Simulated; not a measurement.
A set of 12 reactions (hydrolysis), with CCSD(T)/CBS values in kJ/mol:

```csv
reaction,ΔE
`[CH3][Sn][Br]` + H₂O → `[OH][Sn][Br]` + CH₄,-94.4
`FC1=N[SiH2]S1` + H₂O → `OC1=N[SiH2]S1` + H–F,-35.0
`[SiH3][O][Cd][O][SiH3]` + H₂O → `[OH][Cd][O][SiH3]` + `O[SiH3]`,22.9
`[NH2][Mo]([NH2])(=[O])=[O]` + H₂O → `[NH2][Mo](=[O])(=[O])[OH]` + NH₃,-26.8
`C[S][AlH][CH2]F` + H₂O → `[OH][AlH][CH2]F` + CH₃SH,-25.0
`BO[SiH]([SiH3])Cl` + H₂O → `BO[SiH](O)[SiH3]` + HCl,0.9
`[NH2][Ga]([F])[SH]` + H₂O → `[OH][Ga]([F])[SH]` + NH₃,-12.8
`N[SiH](N)[Ga]([F])[Cl]` + H₂O → `N[SiH](N)O` + `[F][GaH][Cl]`,-87.2
`[OH][In]([F])[Br]` + H₂O → `[OH][In]([OH])[Br]` + H–F,22.3
`C[O][In]([Cl])[Br]` + H₂O → `C[O][In]([OH])[Br]` + HCl,87.0
`C[CH]([GeH3])C#N` + H₂O → `CC(O)C#N` + GeH₄,78.5
`BS[SiH2][SiH2][SiH3]` + H₂O → `O[SiH2][SiH3]` + `BS[SiH3]`,-59.4
```

Gas-phase electronic energies from the program, PBE0-D4/def2-TZVP geometries. CBS: MP2 limit from def2 TZ/QZ plus the TZ coupled-cluster correction, frozen cores. This one scheme is used for every species. DFT in def2-TZVPP. B3LYP here is the variant with VWN-RPA as its local correlation; programs differ in this. def2 core potentials past Kr. For Br, Cd, Ga, Ge, In, Mo, Sn outer-core shells are correlated without core-valence functions, which leaves a few kJ/mol of doubt a bond. Scalar relativity is left out up to krypton. One conformer a species, not always the lowest.

Give the mean, mean absolute and largest difference (level minus CCSD(T)/CBS, kJ/mol) for: r2SCAN-D4, PBE0-D4, B3LYP-D4, ωB97X-V, ωB97M-V, PBE, HF/def2-TZVPP, MP2/def2-TZVPP, CCSD(T)/def2-TZVPP, HF/def2-QZVPP, MP2/def2-QZVPP, HF/CBS(def2), MP2/CBS(def2), CCSD/CBS(def2). (An estimate is asked.)

The program gave:
```tsv
level	mean	mean absolute	largest
r2SCAN-D4	-3.4	5.3	-13.2
PBE0-D4	2.2	5.2	13.0
B3LYP-D4	-2.7	5.2	-13.0
ωB97X-V	-4.1	5.9	-16.5
ωB97M-V	-3.3	5.2	-12.9
PBE	-1.6	7.9	-16.7
HF/def2-TZVPP	-8.9	14.9	-42.0
MP2/def2-TZVPP	-2.6	3.8	-9.9
CCSD(T)/def2-TZVPP	-2.8	3.6	-7.1
HF/def2-QZVPP	-9.3	15.7	-43.4
MP2/def2-QZVPP	-1.1	3.1	9.1
HF/CBS(def2)	-9.3	15.8	-43.5
MP2/CBS(def2)	0.2	3.2	11.9
CCSD/CBS(def2)	-0.8	1.9	-5.8
```

The largest T1 diagnostic in the set is 0.025, for `[NH2][Mo](=[O])(=[O])[OH]` (customary mark 0.02).

CCSD(T)/CBS is a level of theory with its own doubt, and the functionals carry their triple-zeta basis error, so these figures describe this set and don't rank the functionals.

Wall times of runs on species here (2 to 14 atoms): PBE0-D4/def2-TZVPP single point (34 runs), 0.15 to 8 s each on 2 to 4 threads, plus one NVIDIA H100 GPU for 2 of the runs; B97M-V/def2-TZVPP single point (26 runs), 0.45 to 16 s each on 2 to 4 threads, plus one NVIDIA H100 GPU for 2 of the runs; MP2/def2-QZVPP single point (24 runs), 4.2 to 32 s each on 2 to 4 threads, plus one NVIDIA H100 GPU for 4 of the runs; PBE0-D4/def2-TZVP vibrational analysis (26 runs), 0.8 s to 5.1 min each on 2 to 4 threads, plus one NVIDIA H100 GPU for 3 of the runs. They ran on various AMD EPYC, Arm Neoverse and Intel Xeon processors (where recorded). Some hosts and some GPUs were shared, so the times are rough. The program was a development build.
